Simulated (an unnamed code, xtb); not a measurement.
Species: fluoride with 2 HF, H₂F₃ (charge -1, singlet). SMILES: F.F.[F-]

Atoms: F1, F2, H3, F4, H5. Bonds: F2-H3, F4-H5.

Optimised bond lengths (Å) and angles (degrees) at several levels: GFN-FF with xtb; HF/def2-TZVP with the unnamed code; PBE/def2-TZVP with the unnamed code; B3LYP-D3(BJ)/def2-TZVP with the unnamed code; wB97X-V/def2-TZVP with the unnamed code.

```
coordinate  GFN-FF  HF/def2-TZVP  PBE/def2-TZVP  B3LYP-D3(BJ)/def2-TZVP  wB97X-V/def2-TZVP
----------  ------  ------------  -------------  ----------------------  -----------------
F2-H3        0.926         0.968          1.031                       ?              1.011
```

Fill in the missing entries.


- F2-H3, B3LYP-D3(BJ)/def2-TZVP: 1.014
